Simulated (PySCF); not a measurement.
Fm⁵⁸⁺: ionisation energy

Fm⁵⁸⁺ [Kr] 4d6 [4d3/2^4 4d5/2^2, M_J = 4] → Fm⁵⁹⁺ [Kr] 4d5 [4d3/2^4 4d5/2^1, M_J = 5/2], as a difference of total energies. Computed with PySCF 2.14 in an even-tempered Gaussian basis (16 s from 9.9 bohr⁻², ratio 2.8; 14 p from 13 bohr⁻², ratio 2.8; 9 d from 13 bohr⁻², ratio 2.8; 3 f from 51 bohr⁻², ratio 3), with the two-component X2C-1e Hamiltonian. Correlated levels: [Ar] 3d10 frozen; the 90 highest virtual spinors dropped. "Screened" scales the spin-orbit matrix elements by Boettger's factors to mimic the two-electron term; Breit and QED terms are absent.

```tsv
method	ionisation energy (eV)
GHF (spin-free)	3756.1
GMP2 (spin-free)	3756.4
GHF (screened spin-orbit)	3728.8
GMP2 (screened spin-orbit)	3728.4
```

Breit and QED terms and the two-electron picture change are absent.

The spin-free rows relax to the high-spin LS determinant and lack the spin-orbit shift.

The labels give the starting determinants; with spin-orbit coupling the two ends relaxed to ⟨J²⟩ = 20.00, ⟨L²⟩ = 14.06, ⟨S²⟩ = 2.92 and ⟨J²⟩ = 8.75, ⟨L²⟩ = 7.43, ⟨S²⟩ = 2.82.

For comparison: 3730 ± 6 eV (theoretical estimate listed by NIST; NIST Atomic Spectra Database, ionization energies).
